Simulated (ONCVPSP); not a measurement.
## Cutoff test, neptunium, ONCV

```
Element                 : neptunium (Np)
Generator               : ONCVPSP 4.0.1
Type                    : optimised norm-conserving Vanderbilt (ONCV)
Functional              : PBE
Relativity              : scalar-relativistic
Frozen core             : [Xe] 4f14 5d10
Valence charge          : 15
Reference configuration : 5f4 6s2 6p6 (charge +3)
Partial waves           : 6s: rc 2.15 bohr, ncon 5, nbas 8, qcut 4.6 1/bohr, 2 projectors, debl 0.7 Ha; 6p: rc 2.05 bohr, ncon 4, nbas 8, qcut 4.1 1/bohr, 3 projectors, debl 0.7 Ha; d scattering state at 0.34 Ha: rc 2.15 bohr, ncon 4, nbas 8, qcut 4.2 1/bohr, 2 projectors, debl 1.7 Ha; 5f: rc 1.10 bohr, ncon 3, nbas 7, qcut 9 1/bohr, 2 projectors, debl 2.8 Ha
Local potential         : polynomial inside 0.85 bohr (lpopt 3, dvloc0 1 Ha)
Core correction         : Teter function, fcfact 5.5, rcfact 1.3
```

In the s channel the program set the typed energies aside and used -2.681, 0.050 Ha. In the p channel the program set the typed energies aside and used -1.715, 0.250, 0.950 Ha. In the d channel the program set the typed energies aside and used 0.050, 1.750 Ha.

Q: For each optimised wave give the share of its norm inside rc, the residual kinetic energy above qcut (Ha) and the cutoffs (Ha) for errors of 10, 1, 0.1 and 0.01 mHa per electron.

A:

```tsv
wave	norm inside rc	residual KE	10 mHa	1 mHa	0.1 mHa	0.01 mHa
6s	0.934	2.3e-03	8.6	17.1	34.2	39.3
s projector 2	0.068	1.6e-03	8.0	11.7	33.2	42.7
6p	0.737	3.0e-03	4.2	21.9	46.6	57.7
p projector 2	0.054	2.3e-03	4.0	10.0	29.8	53.7
p projector 3	0.053	4.4e-03	5.9	11.1	30.8	58.4
d projector 1	0.137	3.8e-04	4.1	5.7	26.3	49.3
d projector 2	0.074	1.7e-03	5.7	9.5	19.9	47.3
5f	0.396	1.5e-02	43.5	165.9	276.9	not reached
f projector 2	0.042	5.9e-03	37.7	49.2	119.0	266.5
```

The occupied waves need 166 Ha and 277 Ha for 1 and 0.1 mHa. Note: ghosts flagged at negative energy: s at -379.3 eV, p at -67.8 eV, d at -12.8 eV (the flag in d may be a real empty level of the ion); GHOST(+) flags only above 600 eV. A true bound ghost makes a file unfit for plane-wave use. 2 of 4 tests not solved or not reliable.

The ONCVPSP run behind this needed 5.2 s of wall time on one thread (processor not recorded).
